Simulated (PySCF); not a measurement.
Isomers of C6H15NSSi, one GFN2-xTB conformer each. Single-point energies are computed at PBE0/pcSseg-1 (PySCF, gas phase, no added dispersion term), electronic only.

| SMILES | GFN2-xTB relative energy (kJ/mol) |
| --- | --- |
| C=C[C@@](C)(N)C[SiH2]SC | 78.3 |
| CN[SiH2]C/C(C)=C\SC | 51.9 |
| CCN[SiH2][C@H](C)C(C)=S | 0.0 |

Conformers: `[CH2:1]=[CH:2][C@@:3]([CH3:4])([NH2:5])[CH2:6][SiH2:7][S:8][CH3:9]` with C1–C2–C3–C4 7°, C2–C3–N5–H -63° and 178°, C2–C3–C6–Si7 55°, C3–C6–Si7–S8 180°, C6–Si7–S8–C9 180°; `[CH3:1][NH:2][SiH2:3][CH2:4]/[C:5]([CH3:6])=[CH:7]\[S:8][CH3:9]` with C1–N2–Si3–C4 60°, N2–Si3–C4–C5 -176°, Si3–C4–C5–C6 -80°, C5–C7–S8–C9 167°; `[CH3:1][CH2:2][NH:3][SiH2:4][C@H:5]([CH3:6])[C:7]([CH3:8])=[S:9]` with C1–C2–N3–Si4 -152°, C2–N3–Si4–C5 169°, N3–Si4–C5–C6 170°, Si4–C5–C7–C8 -96°.

Question: What does PBE0/pcSseg-1 give for the same structures?

Answer: 
| SMILES | PBE0/pcSseg-1 E (Eh) | PBE0/pcSseg-1 (kJ/mol) | GFN2-xTB (kJ/mol) | point group |
| --- | --- | --- | --- | --- |
| CCN[SiH2][C@H](C)C(C)=S | -979.43124 | 0.0 | 0.0 | C1 |
| C=C[C@@](C)(N)C[SiH2]SC | -979.42026 | 28.8 | 78.3 | C1 |
| CN[SiH2]C/C(C)=C\SC | -979.41927 | 31.4 | 51.9 | C1 |

Both levels put the same isomer lowest; measured from each level's own lowest isomer, the values differ by up to 49.5 kJ/mol (C=C[C@@](C)(N)C[SiH2]SC: 78.3 against 28.8). As drawn, the lowest has a C=S bond, which the highest lacks; the highest has a C=C bond outside aromatic rings, which the lowest lacks. Neighbours about 10 kJ/mol apart or less (C=C[C@@](C)(N)C[SiH2]SC and CN[SiH2]C/C(C)=C\SC) can change places with a better method, another conformer or zero-point energy.

Question: Which frontier levels, dipoles and rotational constants go with these structures?

Answer: 
```
                 SMILES  HOMO (eV, PBE0/pcSseg-1)  LUMO (eV)  dipole (D)       A, B, C (MHz)
CCN[SiH2][C@H](C)C(C)=S                     -6.12      -1.74        2.97  1704, 636.4, 551.5
C=C[C@@](C)(N)C[SiH2]SC                     -6.57       0.13        2.23  2267, 532.6, 486.7
    CN[SiH2]C/C(C)=C\SC                     -5.63       0.54        0.42  1548, 607.5, 467.4
```

Time and hardware: 3 timed runs behind this (PBE0/pcSseg-1 NMR shielding; inputs of 24 atoms) took 56 s to 3.2 min of wall time each, on one thread of various Arm Neoverse and Intel Xeon processors. The hosts were shared, so the times are rough.
